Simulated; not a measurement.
Correlation energies from several functionals, in hartree. Species: Mn [Ar] 3d5 4s2; Cu [Ar] 3d10 4s1; Fr4+ [Hg] 6p3; Yb [Xe] 4f14 6s2. Method: non-relativistic Kohn-Sham, exchange-only LDA, spin-polarised, spherical densities, point nucleus; computed with a radial shooting solver on a logarithmic mesh with Libxc functionals. Every spin shell is full or empty, so the densities are truly spherical. Functionals are evaluated on that one density, not self-consistently.

\begin{tabular}{lrrrr}
functional & Mn & Cu & Fr4+ & Yb \\ \hline
PW92 & -2.0491 & -2.5403 & -8.8820 & -7.1067 \\
PZ & -2.0383 & -2.5354 & -8.8891 & -7.1103 \\
Wigner & -1.2105 & -1.5117 & -4.4530 & -3.7642 \\
Chachiyo & -2.0089 & -2.5002 & -8.7883 & -7.0247 \\
PBEsol & -1.2018 & -1.5359 & -5.8424 & -4.6322 \\
PW91 & -1.1342 & -1.4530 & -5.6080 & -4.4314 \\
OP (B88) & -1.0345 & -1.3161 & -4.4843 & -3.6456 \\
TPSS & -1.0431 & -1.3405 & -5.2173 & -4.1241 \\
revTPSS & -1.0650 & -1.3633 & -5.2575 & -4.1643 \\
SCAN & -1.0566 & -1.3630 & -5.2520 & -4.1959 \\
r2SCAN & -1.0647 & -1.3705 & -5.2708 & -4.2147 \\
B95 & -1.2305 & -1.5956 & -6.5344 & -5.1126 \\
Tao-Mo & -0.97918 & -1.2743 & -5.1097 & -4.0248 \\
\end{tabular}

Cost: 4 timed runs behind this needed 0.17 to 0.33 s of wall time each, on one thread (processor not recorded).
